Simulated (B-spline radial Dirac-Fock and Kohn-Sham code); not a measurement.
# Photoemission from Pa²⁺ at 1230 eV, detector at θ = 54.7°, φ = 180°

System: the Pa²⁺ ion, configuration [Rn] 5f2 6d1. Method: Dirac-Hartree-Slater photoionisation with a Latter tail; cross sections with all multipoles, angular parameters from the dipole term and its interference with E2. Computed with a radial atomic solver. Thresholds are orbital energies of the model. For linearly polarised light dσ/dΩ = σ/(4π) [1 + β P₂(cos θ) + (δ + γ cos²θ) sin θ cos φ], with θ from the polarisation vector and φ the angle between the beam and the projection of the electron momentum on the plane normal to the polarisation. The dipole factor is 1 + βP₂ and the non-dipole term is the rest of the bracket. Open shells are filled statistically over j.

Input of the calculation (task.json; shells as n, l, electrons):

```json
{"items": [{
  "Z": 91,
  "q": 2,
  "cfg": [[1, 0, 2], [2, 0, 2], [2, 1, 6], [3, 0, 2], [3, 1, 6], [3, 2, 10], [4, 0, 2], [4, 1, 6], [4, 2, 10], [4, 3, 14], [5, 0, 2], [5, 1, 6], [5, 2, 10], [5, 3, 2], [6, 0, 2], [6, 1, 6], [6, 2, 1]],
  "A": 231,
  "rrms": 5.6995,
  "do": "xps",
  "hv": [57.4, 60, 79.4, 80, 142.0, 244.0, 268.0, 300, 306.0, 461.0, 525.0, 530.0, 575.0, 600, 1110.0, 1120.0, 1130.0, 1230.0, 1260.0, 1486.9, 1620.0, 1810.0, 1980.0, 2984.4, 3590.0, 4900.0, 6690.0, 8047.8, 9420.0, 12000]
}]}
```

Command: `python xray2_run.py task.json out`

| subshell | threshold (eV) | σ (kb) | β | γ | δ | dipole factor | non-dipole term | dσ/dΩ (kb/sr) |
| --- | --- | --- | --- | --- | --- | --- | --- | --- |
| 4p3/2 | 1004.0 | 129 | 0.41 | 0.11 | 0.134 | 1.000 | -0.138 | 8.88 |
| 4d3/2 | 757.2 | 184 | 0.34 | 0.18 | 0.107 | 1.000 | -0.135 | 12.7 |
| 4d5/2 | 716.3 | 287 | 0.70 | 0.23 | 0.073 | 1.001 | -0.121 | 20.1 |
| 4f5/2 | 390.7 | 453 | 0.84 | 0.00 | 0.041 | 1.001 | -0.033 | 34.9 |
| 4f7/2 | 380.0 | 580 | 0.86 | 0.00 | 0.043 | 1.001 | -0.035 | 44.5 |
| 5s | 318.7 | 12.9 | 1.63 | 0.64 | 0.002 | 1.001 | -0.177 | 0.849 |
| 5p1/2 | 259.5 | 11.1 | 1.24 | 0.59 | 0.008 | 1.001 | -0.168 | 0.739 |
| 5p3/2 | 207.4 | 38.6 | 1.22 | 0.34 | 0.009 | 1.001 | -0.101 | 2.77 |
| 5d3/2 | 119.4 | 40.3 | 0.96 | 0.12 | 0.002 | 1.001 | -0.036 | 3.10 |
| 5d5/2 | 111.6 | 60.1 | 1.20 | 0.09 | 0.002 | 1.001 | -0.026 | 4.67 |
| 5f5/2 | 20.81 | 4.48 | 1.02 | 0.04 | 0.039 | 1.001 | -0.043 | 0.341 |
| 5f7/2 | 19.94 | 5.63 | 1.04 | 0.04 | 0.041 | 1.001 | -0.045 | 0.428 |
| 6s | 63.36 | 2.94 | 1.66 | 0.59 | 0.001 | 1.001 | -0.161 | 0.197 |
| 6p1/2 | 45.91 | 2.21 | 1.36 | 0.56 | -0.003 | 1.001 | -0.150 | 0.150 |
| 6p3/2 | 37.00 | 6.72 | 1.30 | 0.32 | 0.002 | 1.001 | -0.088 | 0.488 |
| 6d3/2 | 17.30 | 0.373 | 1.02 | 0.10 | -0.001 | 1.001 | -0.027 | 0.0289 |
| 6d5/2 | 16.61 | 0.533 | 1.25 | 0.07 | 0.000 | 1.001 | -0.018 | 0.0417 |
